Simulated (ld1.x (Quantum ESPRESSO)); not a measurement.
revPBE PAW dataset for potassium (K), scalar-relativistic all-electron reference.

ld1.x (Quantum ESPRESSO) 7.5 input, shortened:

```
&input
   title='K', zed=19., rel=1, dft='REVPBE', iswitch=3,
   config='[Ar] 3d0 4s0.75 4p0'
 /
 &inputp
   pseudotype=3, lpaw=.true., tm=.true., lloc=-2, rcloc=3.45,
   nlcc=.true., new_core_ps=.true., rcore=1.75,
   which_augfun='BESSEL', rmatch_augfun=1.75
 /
6
4S  1  0   0.75   0.00  3.30  3.90  0.0
4S  1  0   0.00   1.15  3.30  3.90  0.0
3P  2  1   6.00   0.00  2.15  2.90  0.0
4P  3  1   0.00   0.00  2.15  2.90  0.0
3D  3  2   0.00   0.00  3.75  4.35  0.0
3D  3  2   0.00   1.95  3.75  4.35  0.0
 &test
   configts(1)='3p6 3d0 4s0.75 4p0'
 /
```

(1) Does the generator finish with these settings?

Answers

(1) No. ld1.x (Quantum ESPRESSO) 7.5 stopped with "run_pseudo: Errors in PS-KS equation": the pseudo-atom solver did not find the valence states with the expected number of nodes, which is the usual sign of a ghost state. Before that it printed "Warning: n=1, l=0 expected 0 nodes, found 1".

Cost: the calculation behind this lasted 0.5 s of wall time on one thread (processor not recorded).
